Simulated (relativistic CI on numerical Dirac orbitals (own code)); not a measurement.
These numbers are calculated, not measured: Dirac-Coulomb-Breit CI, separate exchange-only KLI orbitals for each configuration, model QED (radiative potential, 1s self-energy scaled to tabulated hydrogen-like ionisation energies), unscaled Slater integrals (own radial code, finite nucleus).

Configuration list (outside the closed core 1s2): 2s2, 2s.2p, 2p2, 2p.3s, 2p.3p, 2s.3s, 2s.3p, 2s.3d, 2s.4s, 2s.4p, 2s.4d, 2s.4f, 2s.5s, 2s.5p, 3s2, 2s.5d, 2s.5f, 2s.5g, 3s.3p, 3p2. Levels of other configurations are missing.

At this charge energies of transitions that change n are usually good to better than 1 %, and those within a shell (Δn = 0) to a few per cent.

Outline of the computed level scheme of Rn LXXXIII. Lowest level of each configuration: 2s2 1S_0 at 0.0 eV; 2s.2p 3P°_0 at 229.6 eV; 2p2 3P_0 at 633.3 eV; 2s.3s 3S_1 at 15695.0 eV; 2s.3p 3P°_1 at 15798.3 eV; 2p.3s 3P°_0 at 15974.1 eV; 2p.3p 3D_1 at 16035.5 eV; 2s.3d 3D_1 at 16720.7 eV; 2s.4s 3S_1 at 21026.7 eV.

Some strong electric-dipole decays among the lowest 36 levels: 2s.3d 3D_2 → 2s.2p 3P°_1 (3.2e+15 s⁻¹); 2s.3d 3D_3 → 2s.2p 3P°_2 (3.1e+15 s⁻¹); 2s.3d 1D_2 → 2s.2p 1P°_1 (2.2e+15 s⁻¹); 2s.3d 3D_1 → 2s.2p 3P°_0 (2.1e+15 s⁻¹); 2p.3p 3P_0 → 2s.2p 3P°_1 (1.6e+15 s⁻¹); 2p.3p 3P_1 → 2s.2p 3P°_2 (1.2e+15 s⁻¹); 2s.3p 1P°_1 → 2s2 1S_0 (1.1e+15 s⁻¹); 2p.3p 3D_1 → 2s.2p 3P°_1 (1.0e+15 s⁻¹).

LS names give the leading component of a level, which can be under half, so a name can repeat, a term be missing and a line seem to break the LS rules.

Cost: the calculation behind this took 1.4 s (wall time) on one thread (processor not recorded).
